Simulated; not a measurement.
Reactions of H3O3Sc, SMILES `[OH][Sc]([OH])[OH]`.

Gas-phase electronic energies from the program, PBE0-D4/def2-TZVP geometries. CCSD(T)/CBS is the MP2 limit (def2-TZVPP, def2-QZVPP) plus CCSD(T) − MP2 in def2-TZVPP, frozen cores. DFT in def2-TZVPP. Elements past krypton have def2 core potentials. For Cd, Ge, Nb, Sc, Ta outer-core shells are correlated without core-valence functions, which leaves a few kJ/mol of doubt a bond. Scalar relativity is left out up to krypton. One conformer a species, not always the lowest.

| reaction | CCSD/CBS(def2) (kJ/mol) | PBE-D4 (kJ/mol) | CCSD(T)/CBS(def2) (kJ/mol) |
| --- | --- | --- | --- |
| `[OH][Sc]([OH])[OH]` + `[O]=[Nb]([F])([Cl])[Cl]` → `[OH][Sc]([OH])[F]` + `[O]=[Nb]([OH])([Cl])[Cl]` | -34 | -37 | -35 |
| `[OH][Sc]([OH])[OH]` + `[NH2][GeH2][Cl]` → `[OH][Sc]([OH])[Cl]` + `[NH2][GeH2][OH]` | 1 | 8 | 2 |
| `[OH][Sc]([OH])[OH]` + `[NH2][Ta]([NH2])([NH2])=[O]` → `[NH2][Sc]([OH])[OH]` + `[NH2][Ta]([NH2])(=[O])[OH]` | 13 | 8 | 13 |
| `[OH][Sc]([OH])[OH]` + `C[SiH](S)O[SiH3]` → `[OH][Sc]([OH])[O][SiH3]` + `C[SiH](O)S` | -13 | -11 | -13 |
| `[OH][Sc]([OH])[OH]` + `C[O][Cd][NH2]` → `[NH2][Sc]([OH])[OH]` + `C[O][Cd][OH]` | 54 | 50 | 54 |

Largest T1 diagnostic: 0.021, for `[O]=[Nb]([OH])([Cl])[Cl]`.

Wall times of runs on species here (5 to 13 atoms): PBE-D4/def2-TZVPP single point (15 runs), 1.2 to 4.5 s each; CCSD(T)/def2-TZVPP single point (15 runs), 38 s to 8.8 min each. They ran on 2 to 4 threads of various Arm Neoverse and Intel Xeon processors (where recorded). Some hosts were shared with other jobs. The program was a development build.
